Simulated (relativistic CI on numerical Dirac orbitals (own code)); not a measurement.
One change at a time: Lv LXXXI

Base calculation: Dirac-Coulomb-Breit CI, separate exchange-only KLI orbitals for each configuration, a model potential for QED, unscaled Slater integrals.

Configuration list (outside the closed core [Ar] 3d10): 4s2 4p6, 4s2 4p5 4d, 4s2 4p5 4f, 4s 4p6 4d, 4s 4p6 4f, 4s2 4p5 5s, 4p6 4d2, 4p5 4d3, 4p5 4d2 4f, 4p5 4d2 5s, 4p6 4f2, 4p5 4d 4f2, 4p5 4f3, 4p5 4f2 5s. Double excitations out of closed p, d and f shells are left out; levels of such configurations are missing from the list, as are those of other unlisted configurations, and high levels can miss mixing partners.

The lowest level and the first level of each name with at least 55 % of one term (blank where a level has no safe partner in the second run):

| Level | Base (eV) | Shift (eV) |
| --- | --- | --- |
| 4s2 4p6 1S_0 | 0.00 | 0.00 |
| 4s2 4p5 4d 3P°_0 | 307.92 | +1.17 |
| 4s2 4p5 4d 3P°_1 | 320.06 | +1.51 |
| 4s2 4p5 4d 3F°_4 | 511.42 | +4.80 |
| 4s2 4p5 4d 3D°_3 | 526.09 | +4.43 |
| 4s2 4p5 4d 1P°_1 | 559.57 | +4.37 |
| 4s2 4p5 4f 3D_1 | 877.10 | +5.73 |
| 4s2 4p5 4f 3G_5 | 945.83 | +8.34 |
| 4s2 4p5 4f 3F_4 | 958.75 | +7.97 |
| 4s2 4p5 4f 1D_2 | 959.02 | +7.70 |
| 4s2 4p5 4d 3F°_2 | 1472.03 | +13.22 |
| 4s 4p6 4d 3D_1 | 1726.05 | +5.51 |
| 4s 4p6 4d 3D_2 | 1733.40 | +5.81 |
| 4s 4p6 4d 3D_3 | 1920.37 | +8.79 |
| 4s 4p6 4d 1D_2 | 1935.71 | +8.41 |
| 4s2 4p5 4f 3G_3 | 2038.83 | +17.72 |
| 4s2 4p5 5s 3P°_2 | 2066.22 | +3.48 |
| 4s2 4p5 5s 1P°_1 | 2070.96 | +3.66 |
| 4s 4p6 4f 3F°_2 | 2292.26 | +9.99 |
| 4s 4p6 4f 3F°_3 | 2296.31 | +10.29 |
| 4s 4p6 4f 3F°_4 | 2355.41 | +12.18 |
| 4s 4p6 4f 1F°_3 | 2363.32 | +11.87 |

At this charge energies of transitions that change n are usually good to better than 1 %, and those within a shell (Δn = 0) to a few per cent.

One thing was changed in a second run, which moved the levels as shown. Which?
A. Breit term removed
B. one mean potential for all configurations
C. QED terms removed
D. configuration mixing switched off

A. Breit term removed. The Breit term mainly narrows fine-structure intervals, so removing it widens them.

LS names give the leading component of a level, which can be under half, so a name can repeat, a term be missing and a line seem to break the LS rules.

Run times: of two timed runs behind this, the shorter took 0.98 s of wall time and the longer 1.5 s, on one thread of Intel Xeon Platinum 8375C (Ice Lake). The hosts were shared, so the times are rough.
